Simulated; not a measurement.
Relaxation of InCl2(vinyl) (C2H3Cl2In) with RKS r2SCAN-D4/def2-SVP.

```sh
$ dft run in.yaml --threads 2 --pin off --events-out ev --progress --plain --max-ram 20480MiB --backend cpu
```

```yaml
crystal:
  periodic: [false, false, false]
  atoms:
    - {symbol: In, position_ang: [0.764640, 1.261460, -0.414800]}
    - {symbol: Cl, position_ang: [3.074460, 1.415570, -0.354240]}
    - {symbol: Cl, position_ang: [-0.242030, 3.345840, -0.422550]}
    - {symbol: C, position_ang: [-0.351340, -0.676090, -0.422800]}
    - {symbol: C, position_ang: [-0.783050, -1.240640, 0.684840]}
    - {symbol: H, position_ang: [-0.511330, -1.116730, -1.397450]}
    - {symbol: H, position_ang: [-0.628360, -0.808980, 1.664290]}
    - {symbol: H, position_ang: [-1.323000, -2.180440, 0.662710]}
basis:
  gaussian: {orbitals: def2-SVP}
hamiltonian: {xc: r2scan, dispersion: d4}
scf: {lower_state_search: "off"}
output: {orbitals: {seedname: orbitals}}
relax: {f_tol: 0.02, max_steps: 100}
```

It took 36 s on 2 threads of AMD EPYC 7R13 on a shared host.

Positions (Å) and forces (eV/Å) at steps 1, 2, 3, 4, 7, 8, 9, 10, 11, 12, 13, 14, 15, 16, 17, 18, 19, 21 of 21:

```xyz
8
step=1 energy=-32333.4414 eV
In    0.765    1.261   -0.415   -0.767   -1.362   -0.007
Cl    3.074    1.416   -0.354    0.528    0.031    0.008
Cl   -0.242    3.346   -0.423   -0.242    0.480   -0.003
C    -0.351   -0.676   -0.423    0.993    1.647   -0.588
C    -0.783   -1.241    0.685   -0.190   -0.228    0.581
H    -0.511   -1.117   -1.397   -0.102   -0.265   -0.475
H    -0.628   -0.809    1.664    0.038    0.158    0.497
H    -1.323   -2.180    0.663   -0.259   -0.461   -0.012
8
step=2 energy=-32333.5288 eV
In    0.730    1.195   -0.411    0.215    0.405    0.027
Cl    3.082    1.353   -0.357   -0.100    0.016   -0.010
Cl   -0.297    3.318   -0.416    0.064   -0.063    0.001
C    -0.333   -0.626   -0.427    0.087    0.075   -0.167
C    -0.771   -1.211    0.687   -0.105   -0.189    0.090
H    -0.482   -1.075   -1.412   -0.099   -0.198   -0.068
H    -0.632   -0.784    1.683    0.013    0.040    0.120
H    -1.298   -2.170    0.651   -0.075   -0.085    0.007
8
step=3 energy=-32333.5384 eV
In    0.735    1.212   -0.411    0.042    0.022    0.002
Cl    3.080    1.390   -0.363   -0.006    0.007   -0.004
Cl   -0.275    3.336   -0.416    0.008   -0.035    0.002
C    -0.318   -0.645   -0.428    0.026    0.096    0.004
C    -0.772   -1.224    0.689   -0.075   -0.032   -0.038
H    -0.488   -1.104   -1.410   -0.041   -0.053    0.015
H    -0.625   -0.801    1.688   -0.009    0.005    0.017
H    -1.338   -2.165    0.650    0.055   -0.010    0.002
8
step=4 energy=-32333.5379 eV rejected
In    0.742    1.215   -0.411   -0.050   -0.068   -0.010
Cl    3.085    1.394   -0.372    0.000   -0.009   -0.004
Cl   -0.261    3.340   -0.408   -0.012    0.017    0.005
C    -0.332   -0.637   -0.429   -0.014    0.082    0.020
C    -0.790   -1.217    0.687    0.106   -0.137   -0.021
H    -0.493   -1.112   -1.406    0.029   -0.018    0.037
H    -0.653   -0.790    1.688   -0.030    0.001   -0.017
H    -1.299   -2.193    0.652   -0.029    0.132   -0.009
8
step=7 energy=-32333.5432 eV
In    0.751    1.207   -0.410   -0.001    0.018   -0.004
Cl    3.092    1.410   -0.475   -0.007   -0.011   -0.009
Cl   -0.268    3.323   -0.312   -0.006   -0.001    0.011
C    -0.302   -0.648   -0.422    0.004   -0.053   -0.021
C    -0.810   -1.205    0.684    0.007    0.015    0.038
H    -0.397   -1.167   -1.386    0.021    0.026    0.025
H    -0.746   -0.745    1.678   -0.007   -0.008   -0.035
H    -1.322   -2.176    0.643   -0.010    0.014   -0.003
8
step=8 energy=-32333.5437 eV
In    0.776    1.204   -0.406   -0.005    0.046   -0.020
Cl    3.114    1.429   -0.611   -0.115   -0.017   -0.001
Cl   -0.280    3.297   -0.189    0.042   -0.041    0.016
C    -0.275   -0.654   -0.413   -0.038   -0.346   -0.085
C    -0.852   -1.182    0.678    0.093    0.148    0.083
H    -0.282   -1.237   -1.356    0.042    0.233    0.275
H    -0.878   -0.683    1.664    0.005   -0.107   -0.286
H    -1.324   -2.175    0.634   -0.023    0.085    0.017
8
step=9 energy=-32333.5486 eV
In    0.771    1.199   -0.407   -0.004    0.055   -0.012
Cl    3.104    1.437   -0.610   -0.059   -0.024   -0.009
Cl   -0.269    3.297   -0.184    0.013   -0.028    0.017
C    -0.272   -0.662   -0.414    0.001   -0.208   -0.047
C    -0.849   -1.184    0.677    0.030    0.092    0.040
H    -0.279   -1.238   -1.356    0.027    0.129    0.158
H    -0.875   -0.679    1.656    0.005   -0.060   -0.160
H    -1.332   -2.171    0.639   -0.014    0.044    0.012
8
step=10 energy=-32333.5571 eV
In    0.776    1.196   -0.408   -0.003   -0.009    0.013
Cl    3.096    1.455   -0.688   -0.015   -0.016   -0.019
Cl   -0.265    3.283   -0.112   -0.007   -0.015    0.019
C    -0.237   -0.684   -0.402    0.007    0.017   -0.008
C    -0.869   -1.174    0.672   -0.005   -0.013   -0.012
H    -0.206   -1.270   -1.330    0.026    0.002    0.017
H    -0.936   -0.649    1.631   -0.002    0.038   -0.009
H    -1.359   -2.156    0.636   -0.002   -0.005   -0.001
8
step=11 energy=-32333.5714 eV
In    0.785    1.190   -0.408    0.042    0.040    0.024
Cl    3.082    1.472   -0.860   -0.105   -0.009   -0.007
Cl   -0.259    3.250    0.062    0.040   -0.099    0.002
C    -0.187   -0.713   -0.387   -0.076   -0.038    0.116
C    -0.910   -1.148    0.658    0.039    0.139   -0.122
H    -0.041   -1.351   -1.275   -0.030    0.052    0.190
H    -1.094   -0.559    1.572    0.078   -0.055   -0.217
H    -1.377   -2.141    0.639    0.011   -0.029    0.013
8
step=12 energy=-32333.5798 eV
In    0.796    1.178   -0.402    0.051    0.119    0.001
Cl    3.053    1.481   -1.029   -0.159    0.011    0.022
Cl   -0.255    3.193    0.247    0.099   -0.175   -0.029
C    -0.141   -0.741   -0.378   -0.308    0.051    0.362
C    -0.972   -1.103    0.623    0.511   -0.067   -0.281
H     0.125   -1.423   -1.203   -0.140    0.016    0.266
H    -1.226   -0.461    1.483    0.027   -0.025   -0.304
H    -1.381   -2.124    0.660   -0.082    0.070   -0.037
8
step=13 energy=-32333.6156 eV
In    0.815    1.171   -0.392    0.007    0.065    0.028
Cl    2.994    1.544   -1.194   -0.039   -0.004   -0.013
Cl   -0.184    3.161    0.376    0.019   -0.098   -0.002
C    -0.095   -0.752   -0.325    0.040   -0.060   -0.065
C    -0.996   -1.104    0.600   -0.024    0.096    0.067
H     0.240   -1.487   -1.069    0.028    0.007    0.004
H    -1.358   -0.414    1.370   -0.028    0.017    0.002
H    -1.415   -2.118    0.633   -0.003   -0.022   -0.022
8
step=14 energy=-32333.6256 eV
In    0.828    1.160   -0.373    0.001    0.009   -0.028
Cl    2.954    1.567   -1.281    0.026    0.011   -0.023
Cl   -0.165    3.124    0.451   -0.012   -0.040    0.031
C    -0.064   -0.770   -0.307   -0.045    0.063    0.096
C    -1.014   -1.086    0.584    0.042   -0.068   -0.052
H     0.310   -1.519   -1.015   -0.001   -0.037    0.006
H    -1.413   -0.378    1.319   -0.002    0.060   -0.022
H    -1.437   -2.099    0.623   -0.008    0.002   -0.007
8
step=15 energy=-32333.6366 eV
In    0.861    1.151   -0.395    0.017    0.013    0.032
Cl    2.933    1.597   -1.417   -0.089    0.031    0.030
Cl   -0.182    3.012    0.604    0.055   -0.041   -0.032
C    -0.020   -0.780   -0.278   -0.135   -0.157    0.033
C    -1.040   -1.048    0.555    0.139    0.123    0.025
H     0.404   -1.573   -0.915   -0.078    0.099    0.122
H    -1.495   -0.297    1.222    0.107   -0.086   -0.186
H    -1.461   -2.062    0.624   -0.016    0.018   -0.025
8
step=16 energy=-32333.6336 eV rejected
In    0.891    1.101   -0.381    0.170    0.217   -0.104
Cl    2.862    1.739   -1.527   -0.224   -0.113    0.122
Cl   -0.098    2.949    0.703    0.016   -0.114   -0.027
C     0.014   -0.830   -0.250   -0.220   -0.280    0.178
C    -1.065   -1.032    0.533    0.131    0.276   -0.139
H     0.480   -1.668   -0.809   -0.205    0.288    0.237
H    -1.574   -0.224    1.104    0.327   -0.322   -0.271
H    -1.510   -2.034    0.627    0.004    0.049    0.004
8
step=17 energy=-32333.6462 eV
In    0.878    1.123   -0.380    0.066    0.014   -0.039
Cl    2.892    1.667   -1.465   -0.060   -0.004    0.025
Cl   -0.158    2.969    0.645    0.003   -0.014    0.011
C     0.002   -0.810   -0.261    0.110   -0.053   -0.083
C    -1.043   -1.035    0.543   -0.161    0.008    0.106
H     0.433   -1.625   -0.863   -0.053    0.093    0.074
H    -1.505   -0.254    1.167    0.084   -0.074   -0.112
H    -1.498   -2.034    0.613    0.010    0.030    0.018
8
step=18 energy=-32333.6499 eV
In    0.899    1.102   -0.382    0.071    0.031   -0.064
Cl    2.859    1.721   -1.526   -0.077   -0.026    0.044
Cl   -0.143    2.903    0.716   -0.001   -0.004    0.011
C     0.024   -0.830   -0.247    0.040   -0.075   -0.050
C    -1.059   -1.015    0.521   -0.062    0.012    0.112
H     0.473   -1.669   -0.801   -0.062    0.109    0.085
H    -1.535   -0.203    1.095    0.096   -0.103   -0.119
H    -1.519   -2.009    0.623   -0.004    0.056   -0.019
8
step=19 energy=-32333.6505 eV
In    0.907    1.093   -0.390    0.044    0.010   -0.001
Cl    2.835    1.744   -1.562   -0.044   -0.012    0.019
Cl   -0.137    2.862    0.761    0.001    0.000   -0.007
C     0.042   -0.841   -0.232   -0.022   -0.057    0.030
C    -1.056   -1.006    0.521   -0.104    0.044   -0.100
H     0.498   -1.690   -0.761   -0.045    0.072    0.060
H    -1.549   -0.174    1.049    0.119   -0.099   -0.040
H    -1.540   -1.989    0.614    0.050    0.041    0.038
8
step=21 energy=-32333.6524 eV
In    0.911    1.092   -0.383   -0.003   -0.007    0.001
Cl    2.826    1.745   -1.567   -0.001   -0.001    0.000
Cl   -0.134    2.862    0.763   -0.001    0.002    0.001
C     0.042   -0.842   -0.229    0.007    0.012   -0.001
C    -1.063   -1.005    0.510    0.006    0.001   -0.003
H     0.502   -1.689   -0.752   -0.002   -0.005   -0.001
H    -1.542   -0.174    1.043   -0.004   -0.002    0.001
H    -1.541   -1.988    0.614   -0.003   -0.001    0.002
```

In the def2 sets In takes a core potential; there is no spin–orbit coupling.
